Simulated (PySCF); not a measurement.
PBE against PBE0 for molecules with a metal or metalloid centre: HOMO–LUMO gap of the Kohn–Sham levels.

Values in eV, from PySCF. Where two bases are given, the first is that of PBE. PBE0 is a level with its own limits.

```
system                                                      basis   PBE  PBE0  PBE − PBE0
------------------------------------------------------  ---------  ----  ----  ----------
Ga(Me)3(OMe2) singlet                                    def2-SVP  5.63  7.80       -2.17
B(OH)(OMe)(nPr) singlet                                  def2-SVP  7.22  9.59       -2.37
F[Si](F)(F)O[SiH2]O[Si](F)(F)F singlet                  def2-TZVP  7.19  9.60       -2.41
Se(Br)(GeH3) singlet                                    def2-TZVP  2.21  4.25       -2.04
Al(Et)(Vi)(NH2) singlet                                 def2-TZVP  4.45  6.60       -2.16
Cl[Si](Cl)(Cl)c1cc[c]([Ge]([Cl])([Cl])[Cl])cc1 singlet   def2-SVP  4.59  6.41       -1.81
Si(OH)(OMe)(SH)2 singlet                                def2-TZVP  5.46  7.64       -2.19
Be(Br)(OSiH3) singlet                                   def2-TZVP  6.01  8.04       -2.03
Ga(Vi)(OMe)(NH2) singlet                                def2-TZVP  4.03  6.39       -2.37
Sn(H)(Et)2(NH2) singlet                                  def2-SVP  4.93  7.24       -2.32
Ge(H)(Me)(Et)2 singlet                                   def2-SVP  7.00  9.08       -2.08
B(Cl)2(I) singlet                                       def2-TZVP  3.85  5.89       -2.03
Al(OH)(SiH3)2 singlet                                   def2-TZVP  3.49  5.25       -1.75
N[SiH2][SiH2][Ge]([Cl])([Cl])[Cl] singlet               def2-TZVP  3.82  6.07       -2.25
C[SiH](C)C#C[Si](Cl)(Cl)Cl singlet                      def2-TZVP  5.29  7.38       -2.08
CB(C)/C=[CH]/[Al]([CH3])[CH3] singlet                    def2-SVP  3.36  5.54       -2.17
Sn(F)3(Cl) singlet                                      def2-TZVP  4.39  6.88       -2.48
C[SiH2]c1ccc([SiH](Cl)Cl)cc1 singlet                     def2-SVP  4.57  6.41       -1.83
Sn(CF3)(H)3 singlet                                     def2-TZVP  6.41  8.56       -2.15
Si(H)2(Et)(OMe) singlet                                 def2-TZVP  6.13  8.50       -2.37
F[SiH2]C#C[Si](F)(F)F singlet                           def2-TZVP  5.11  7.25       -2.14
F[SiH2][O][Ge]([Cl])([Cl])[Cl] singlet                  def2-TZVP  5.11  7.61       -2.50
In(H)2(Me)(OH2) singlet                                 def2-TZVP  4.34  6.26       -1.93
Zn(SeH)(SiMe3) singlet                                  def2-TZVP  2.43  4.18       -1.75
```

The mean difference from PBE0 is -2.14 eV (median -2.15) and the mean absolute one 2.14 eV (median 2.15); PBE lies above in 0 and below in 24 of 24 cases. It is closest for Al(OH)(SiH3)2 singlet (-1.75), Zn(SeH)(SiMe3) singlet (-1.75), Cl[Si](Cl)(Cl)c1cc[c]([Ge]([Cl])([Cl])[Cl])cc1 singlet (-1.81) and furthest off for F[SiH2][O][Ge]([Cl])([Cl])[Cl] singlet (-2.50), Sn(F)3(Cl) singlet (-2.48), F[Si](F)(F)O[SiH2]O[Si](F)(F)F singlet (-2.41).
